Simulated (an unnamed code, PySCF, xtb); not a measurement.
Reaction 2 R1 + R2 + R3 + 2 R4 → 5 P1 + P2, each structure at its B3LYP-D3(BJ)/def2-SVP stationary point, reached from a drawn start (curvature not checked).
R1, CH4 (SMILES C) (charge 0, multiplicity 1, Z-matrix in Å and degrees):
```
C
H 1 1.0993
H 1 1.0993 2 109.47
H 1 1.0993 2 109.47 3 -120.00
H 1 1.0993 2 109.47 3 120.00
```
P1, H2 (SMILES [H][H]) (charge 0, multiplicity 1):
```json
[
 {"atom": "H", "x (Å)": "0.0000", "y (Å)": "0.0000", "z (Å)": "0.3804"},
 {"atom": "H", "x (Å)": "0.0000", "y (Å)": "0.0000", "z (Å)": "-0.3804"}
]
```
R2, H2O (SMILES O) (charge 0, multiplicity 1):
```xyz
3

O      0.0000     0.0000     0.4007
H      0.0000     0.7570    -0.2004
H      0.0000    -0.7570    -0.2004
```
R3: HCl (SMILES Cl), charge 0, multiplicity 1.
R4: SiH4 (SMILES [SiH4]), charge 0, multiplicity 1.
P2: C2H9ClOSi2 (SMILES C[Si](C)(Cl)O[SiH3]), charge 0, multiplicity 1.

P less R. No zero-point or thermal terms. One arrangement of each flexible species, with no search for the lowest.

Correlated levels freeze the cores.

The values were computed with the unnamed code; PySCF for the D3/D4 terms; xtb for the GFN methods. No computed number here is a measurement.

Problem. One of these levels gives -2.414 eV for the reaction energy. Which one is it?
A. MP2/cc-pV(T+d)Z
B. BLYP-D3(BJ)/def2-TZVPP
C. PBE/def2-TZVPP
D. GFN1-xTB

Solution. A, MP2/cc-pV(T+d)Z. The others give -0.951 (GFN1-xTB), -1.774 (PBE/def2-TZVPP), -2.147 (BLYP-D3(BJ)/def2-TZVPP)
